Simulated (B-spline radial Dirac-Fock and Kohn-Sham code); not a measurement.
# Electron momentum distribution of Fm⁶⁹⁺: Compton profiles

System: the Fm⁶⁹⁺ ion, [Ar] 3d10 4s2 4p1.

Method: the impulse approximation on relativistic Hartree-Fock (Dirac-Fock) wave functions, averaged over the configuration. Computed with a radial atomic solver. pz is in atomic units of momentum; subshell profiles are per electron, for a selection of subshells; open shells are spread over both j values by their weights.

```
 pz   J total  J 1s1/2   J 3s1/2   J 3p3/2   J 4p3/2
  0    0.8653  0.00647    0.0498    0.0328    0.0575
0.5    0.8633  0.00647    0.0497    0.0328    0.0575
0.6    0.8624  0.00647    0.0496    0.0328    0.0575
0.8    0.8600  0.00647    0.0494    0.0328    0.0575
  1    0.8571  0.00646    0.0492    0.0328    0.0575
1.2    0.8536  0.00646    0.0490    0.0328    0.0575
1.4    0.8494  0.00646    0.0486    0.0328    0.0574
1.6    0.8447  0.00646    0.0483    0.0328    0.0573
1.8    0.8395  0.00646    0.0479    0.0328    0.0572
  2    0.8338  0.00646    0.0474    0.0328    0.0570
2.5    0.8175  0.00646    0.0462    0.0328    0.0563
  3    0.7990  0.00645    0.0446    0.0327    0.0552
  4    0.7578  0.00644    0.0410    0.0324    0.0512
  5    0.7149  0.00643    0.0368    0.0319    0.0450
  7    0.6364  0.00640    0.0276    0.0298    0.0288
 10    0.5432  0.00633    0.0155    0.0240    0.0107
 15    0.3975  0.00616   0.00551    0.0120   0.00647
 20    0.2684  0.00594   0.00401   0.00441   0.00412
 30    0.1265  0.00538   0.00302   0.00157  0.000602
 40   0.06553  0.00471   0.00111   0.00141  0.000495
 60   0.02279  0.00337  0.000142  0.000512  0.000207
100  0.005864  0.00154  0.000100  4.59e-05  1.85e-05
```

J(0) = 0.8653. The 4s1/2 subshell gives the largest part, 19 %.

Mean momentum ⟨p⟩ by subshell (a.u.): 1s1/2 132, 2s1/2 47.0, 2p1/2 60.4, 2p3/2 45.8, 3s1/2 23.4, 3p1/2 27.7, 3p3/2 23.5, 3d3/2 28.0, 3d5/2 26.8, 4s1/2 14.6, 4p1/2 16.4, 4p3/2 14.8.
